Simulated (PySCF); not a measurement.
The aim was a calculation of C4H10BBrO (SMILES CCOB(Br)CC), singlet, geometry from GFN2-xTB with CASSCF(2,3)/STO-3G (PySCF).

PySCF was given this input:
```python
from pyscf import gto, scf, mcscf
import numpy

mol = gto.Mole()
mol.atom = '''
    B    -0.616679   -0.212844   -0.226126
    Br    1.025099    0.784255   -0.265674
    C    -1.533718   -0.240880   -1.525978
    C    -1.813336    1.144994   -2.121963
    H    -2.481969   -0.735510   -1.305274
    H    -1.041575   -0.845531   -2.295759
    H    -0.884372    1.648367   -2.383556
    H    -2.350036    1.767690   -1.408512
    H    -2.418239    1.057637   -3.021576
    O    -0.982210   -0.870011    0.853617
    C    -0.284103   -1.001932    2.080316
    C     0.677460   -2.181363    2.033241
    H     0.266287   -0.079096    2.301299
    H    -1.047225   -1.156781    2.848881
    H     1.452198   -2.008364    1.289155
    H     1.148144   -2.305388    3.004190
    H     0.141587   -3.092552    1.777753
'''
mol.basis = 'sto-3g'
mol.charge = 0
mol.spin = 0
mol.verbose = 4
mol.build()

mf = scf.RHF(mol)
mf.kernel()
mc = mcscf.CASSCF(mf, 3, 2)
mc.fix_spin_(ss=0.0)
mc.max_cycle_macro = 1
mc.kernel()
occ = numpy.linalg.eigvalsh(mc.fcisolver.make_rdm1(mc.ci, mc.ncas, mc.nelecas))[::-1]
ss = mc.fcisolver.spin_square(mc.ci, mc.ncas, mc.nelecas)[0]
print('natural occupations', occ.round(4), ' <S^2>', round(ss, 4))
```

What the program printed (banner, timings and long lists left out):

```
******** <class 'pyscf.mcscf.mc1step.CASSCF'> ********
CAS (1e+1e, 3o), ncore = 40, nvir = 15
max_cycle_macro = 1
max_cycle_micro = 4
conv_tol = 1e-07
conv_tol_grad = None
orbital rotation max_stepsize = 0.02
orbital rotation threshold for CI restart = 0.01
augmented hessian ah_max_cycle = 30
augmented hessian ah_conv_tol = 1e-12
augmented hessian ah_linear dependence = 1e-14
augmented hessian ah_level shift = 1e-08
augmented hessian ah_start_tol = 2.5
augmented hessian ah_start_cycle = 3
augmented hessian ah_grad_trust_region = 3
kf_trust_region = 3
kf_interval = 4
ci_response_space = 4
ci_grad_trust_region = 3
with_dep4 0
natorb = False
canonicalization = True
sorting_mo_energy = False
ao2mo_level = 2
internal_rotation = False
******** <class 'pyscf.fci.addons.SpinPenaltyFCISolver'> ********
max. cycles = 50
conv_tol = 1e-08
davidson only = True
linear dependence = 1e-12
level shift = 0.001
max iter space = 12
nroots = 1
pspace_size = 400
spin = None
CASCI E = -2798.46509025638  S^2 = 0.0000000
Set conv_tol_grad to 0.000316228
macro iter   1 ( 21 JK    4 micro), CASSCF E = -2798.46543094236  dE = -3.40685981e-04  S^2 = 0.0000000
               |grad[o]|=0.000788  |grad[c]|=0.015  |ddm|=0.00398  |maxRot[o]|=0.131
1-step CASSCF not converged,   1 macro ( 21 JK   4 micro) steps
CASSCF canonicalization
Density matrix diagonal elements [1.99901203e+00 1.82103126e-05 9.69763203e-04]
CASSCF energy = -2798.46543094236
CASCI E = -2798.46543094236  E(CI) = -1.10908207969396  S^2 = 0.0000000
natural occupations [1.999e+00 1.000e-03 0.000e+00]  <S^2> 0.0
```

Q: Why isn't this the intended calculation, and what should change?

A: max_cycle_macro is too small. The run doesn't converge: `1-step CASSCF not converged,   1 macro ( 21 JK   4 micro) steps`. Mend: leave the default.
```diff
 mc.fix_spin_(ss=0.0)
-mc.max_cycle_macro = 1
 mc.kernel()
```
The mended run converges to -2798.47482 Eh.
